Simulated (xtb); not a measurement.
xtb input (GFN1-xTB):

```bash
xtb mol.xyz --gfn 1 --sp --chrg -1 --uhf 0
```
mol.xyz:
```
15

C     -2.44523806     0.10320825    -0.67082028
C     -1.12325232    -0.56980455    -0.45571480
C     -0.10150669     0.03887169     0.24277793
O     -0.11031783     1.19620849     0.77793753
C      1.20827651    -0.75498392     0.40095085
C      2.40614935     0.02567517    -0.14111310
H     -2.40932854     1.08676436    -0.19451301
H     -2.69653855     0.26010534    -1.73317839
H     -3.29869771    -0.44381870    -0.23585121
H     -0.97168547    -1.56662098    -0.85822942
H      1.36196407    -0.93170027     1.47366947
H      1.13505101    -1.73234558    -0.08803406
H      3.36145472    -0.46492485     0.08000445
H      2.40642061     1.02262089     0.30277468
H      2.32732994     0.14245219    -1.22662646
```

Output:

```
           -------------------------------------------------
          |                Calculation Setup                |
           -------------------------------------------------

           -------------------------------------------------
          |                 G F N 1 - x T B                 |
           -------------------------------------------------

        Reference                      10.1021/acs.jctc.7b00118
      * Hamiltonian:
        H0-scaling (s, p, d)           1.850000    2.250000    2.000000
        zeta-weighting                 0.000000
      * Dispersion:
        s8                             2.400000
        a1                             0.630000
        a2                             5.000000
        s9                             0.000000
      * Repulsion:
        kExp                           1.500000
        rExp                           1.000000
      * Coulomb:
        alpha                          2.000000
        third order                    atomic
        anisotropic                    false
      * Halogen bond correction:
        rad-scale                      1.300000
        damping                        0.440000

          ...................................................
          :                      SETUP                      :
          :.................................................:
          :  # basis functions                  42          :
          :  # atomic orbitals                  42          :
          :  # shells                           30          :
          :  # electrons                        36          :
          :  # halogen bonds                     0          :
          :  max. iterations                   250          :
          :  Hamiltonian                  GFN1-xTB          :
          :  restarted?                      false          :
          :  GBSA solvation                  false          :
          :  PC potential                    false          :
          :  electronic temp.          300.0000000     K    :
          :  accuracy                    1.0000000          :
          :  -> integral cutoff          0.2500000E+02      :
          :  -> integral neglect         0.1000000E-07      :
          :  -> SCF convergence          0.1000000E-05 Eh   :
          :  -> wf. convergence          0.2000000E-04 e    :
          :  Broyden damping             0.4000000          :
          :  net charge                         -1          :
          :  unpaired electrons                  0          :
          ...................................................

 iter      E             dE          RMSdq      gap      omega  full diag
   1    -20.5042899 -0.205043E+02  0.858E+00    5.12       0.0  T
   2    -20.5692864 -0.649965E-01  0.511E+00    4.56       1.0  T
   3    -20.5694424 -0.156047E-03  0.109E+00    4.53       1.0  T
   4    -20.5720268 -0.258439E-02  0.176E-01    4.48       1.0  T
   5    -20.5722551 -0.228344E-03  0.265E-02    4.53       1.0  T
   6    -20.5722614 -0.627583E-05  0.514E-03    4.53       5.0  T
   7    -20.5722615 -0.742101E-07  0.115E-03    4.53      22.4  T
   8    -20.5722615 -0.159030E-07  0.160E-04    4.53     161.0  T
   9    -20.5722615 -0.171184E-09  0.680E-05    4.53     379.8  T

   *** convergence criteria satisfied after 9 iterations ***

         #    Occupation            Energy/Eh            Energy/eV
      -------------------------------------------------------------
         1        2.0000           -0.4997082             -13.5978
       ...           ...                  ...                  ...
        12        2.0000           -0.3206761              -8.7260
        13        2.0000           -0.2995203              -8.1504
        14        2.0000           -0.2879260              -7.8349
        15        2.0000           -0.2763757              -7.5206
        16        2.0000           -0.2678022              -7.2873
        17        2.0000           -0.1856038              -5.0505
        18        2.0000           -0.1500113              -4.0820 (HOMO)
        19                          0.0163367               0.4445 (LUMO)
        20                          0.0355527               0.9674
        21                          0.0504515               1.3729
        22                          0.0652522               1.7756
        23                          0.0824872               2.2446
       ...                                ...                  ...
        42                          0.8309351              22.6109
      -------------------------------------------------------------
                  HL-Gap            0.1663481 Eh            4.5266 eV
             Fermi-level           -0.0668373 Eh           -1.8187 eV

 SCC (total)                   0 d,  0 h,  0 min,  0.011 sec
 SCC setup                      ...        0 min,  0.000 sec (  0.813%)
 Dispersion                     ...        0 min,  0.000 sec (  0.435%)
 classical contributions        ...        0 min,  0.000 sec (  0.230%)
 integral evaluation            ...        0 min,  0.003 sec ( 24.523%)
 iterations                     ...        0 min,  0.003 sec ( 23.074%)
 molecular gradient             ...        0 min,  0.005 sec ( 49.823%)
 printout                       ...        0 min,  0.000 sec (  0.971%)

         :::::::::::::::::::::::::::::::::::::::::::::::::::::
         ::                     SUMMARY                     ::
         :::::::::::::::::::::::::::::::::::::::::::::::::::::
         :: total energy             -20.336959844758 Eh    ::
         :: gradient norm              0.030219232913 Eh/a0 ::
         :: HOMO-LUMO gap              4.526561075799 eV    ::
         ::.................................................::
         :: SCC energy               -20.572261508290 Eh    ::
         :: -> electrostatic           0.182101618450 Eh    ::
         :: repulsion energy           0.240235619014 Eh    ::
         :: dispersion energy         -0.004933955482 Eh    ::
         :: halogen bond corr.         0.000000000000 Eh    ::
         :: add. restraining           0.000000000000 Eh    ::
         :: total charge              -1.000000000000 e     ::
         :::::::::::::::::::::::::::::::::::::::::::::::::::::

           -------------------------------------------------
          |                Property Printout                |
           -------------------------------------------------

    * Orbital Energies and Occupations

         #    Occupation            Energy/Eh            Energy/eV
      -------------------------------------------------------------
         1        2.0000           -0.4997082             -13.5978
       ...           ...                  ...                  ...
         6        2.0000           -0.3805316             -10.3548
         7        2.0000           -0.3757052             -10.2235
         8        2.0000           -0.3549424              -9.6585
         9        2.0000           -0.3425624              -9.3216
        10        2.0000           -0.3362061              -9.1486
        11        2.0000           -0.3279041              -8.9227
        12        2.0000           -0.3206761              -8.7260
        13        2.0000           -0.2995203              -8.1504
        14        2.0000           -0.2879260              -7.8349
        15        2.0000           -0.2763757              -7.5206
        16        2.0000           -0.2678022              -7.2873
        17        2.0000           -0.1856038              -5.0505
        18        2.0000           -0.1500113              -4.0820 (HOMO)
        19                          0.0163367               0.4445 (LUMO)
        20                          0.0355527               0.9674
        21                          0.0504515               1.3729
        22                          0.0652522               1.7756
        23                          0.0824872               2.2446
        24                          0.0994815               2.7070
        25                          0.1123631               3.0576
        26                          0.1125869               3.0636
        27                          0.1300302               3.5383
        28                          0.1450664               3.9475
        29                          0.2661611               7.2426
       ...                                ...                  ...
        42                          0.8309351              22.6109
      -------------------------------------------------------------
                  HL-Gap            0.1663481 Eh            4.5266 eV
             Fermi-level           -0.0668373 Eh           -1.8187 eV

  Mulliken/CM5 charges         n(s)   n(p)   n(d)
     1C    -0.03836 -0.18064   0.987  3.051  0.000
     2C    -0.30107 -0.35910   1.023  3.278  0.000
     3C     0.30227  0.31974   1.015  2.683  0.000
     4O    -0.71478 -0.76207   1.755  4.960  0.000
     5C    -0.07089 -0.17386   1.033  3.038  0.000
     6C    -0.07001 -0.21822   1.000  3.070  0.000
     7H     0.01524  0.07139   0.985  0.000  0.000
     8H    -0.03608  0.01375   1.036  0.000  0.000
     9H    -0.03677  0.01303   1.037  0.000  0.000
    10H    -0.03200  0.02429   1.032  0.000  0.000
    11H    -0.00363  0.05288   1.004  0.000  0.000
    12H    -0.01733  0.03808   1.017  0.000  0.000
    13H    -0.02314  0.02722   1.023  0.000  0.000
    14H     0.02649  0.08170   0.974  0.000  0.000
    15H     0.00007  0.05181   1.000  0.000  0.000

Wiberg/Mayer (AO) data.
largest (>0.10) Wiberg bond orders for each atom

 ---------------------------------------------------------------------------
     #   Z sym  total        # sym  WBO       # sym  WBO       # sym  WBO
 ---------------------------------------------------------------------------
     1   6 C    3.990 --     2 C    1.022     7 H    0.983     9 H    0.982
                             8 H    0.982
     2   6 C    3.824 --     3 C    1.569     1 C    1.022    10 H    0.975
                             4 O    0.206
     3   6 C    3.951 --     2 C    1.569     4 O    1.394     5 C    0.938
     4   8 O    1.742 --     3 C    1.394     2 C    0.206
     5   6 C    3.976 --     6 C    1.010    12 H    0.981    11 H    0.974
                             3 C    0.938
     6   6 C    3.994 --     5 C    1.010    13 H    0.991    15 H    0.989
                            14 H    0.984
     7   1 H    1.023 --     1 C    0.983
     8   1 H    1.018 --     1 C    0.982
     9   1 H    1.019 --     1 C    0.982
    10   1 H    1.004 --     2 C    0.975
    11   1 H    1.019 --     5 C    0.974
    12   1 H    1.015 --     5 C    0.981
    13   1 H    1.012 --     6 C    0.991
    14   1 H    1.026 --     6 C    0.984
    15   1 H    1.011 --     6 C    0.989
 ---------------------------------------------------------------------------

Topologies differ in total number of bonds
Writing topology from bond orders to xtbtopo.mol

 dipole moment from electron density (au)
     X       Y       Z
   0.8442  -1.2597  -0.6315  total (Debye):    4.175

           -------------------------------------------------
          | TOTAL ENERGY              -20.336959844758 Eh   |
          | GRADIENT NORM               0.030219232913 Eh/α |
          | HOMO-LUMO GAP               4.526561075799 eV   |
           -------------------------------------------------

------------------------------------------------------------------------
------------------------------------------------------------------------
 total:
 SCF:
Note: The following floating-point exceptions are signalling: IEEE_DENORMAL
normal termination of xtb
```
